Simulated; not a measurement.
The numbers below are computed, except where a source is named.
Q: All-electron atom: Md XXX in [Xe] 4f14 5d4 (the NIST ground configuration). Code: a radial shooting solver on a logarithmic mesh with Libxc functionals. Model: non-relativistic Kohn-Sham, LDA (Slater exchange, Perdew-Wang correlation), spin-unpolarised, spherical densities, point nucleus; relativity is left out, which matters for an element this heavy. Some entries of the table are withheld. Estimate them.

orbital  occ.  eigenvalue (hartree)  <r^2> (bohr^2)
1s          2             -4509.269             (1)
2s          2             -821.9506        0.004561
2p          6             -798.8578             (2)
3s          2             -235.4325             (3)
3p          6             -223.8910         0.02453
3d         10             -202.2863         0.01838
4s          2             -83.13382          0.1162
4p          6             -77.61485          0.1152
4d         10                   (4)          0.1109
4f         14                   (5)         0.09698
5s          2             -38.42948          0.4100
5p          6             -35.99019          0.4261
5d          4             -31.54880          0.4599
6s          0             -22.17370           1.128
6p          0             -20.99000           1.189

A: 
(1) 1s <r^2> (bohr^2): 0.0002992
(2) 2p <r^2> (bohr^2): 0.003339
(3) 3s <r^2> (bohr^2): 0.02703
(4) 4d eigenvalue (hartree): -67.27645
(5) 4f eigenvalue (hartree): -52.86314

Cost: the run behind this took 0.11 s (wall time) on one thread (processor not recorded).
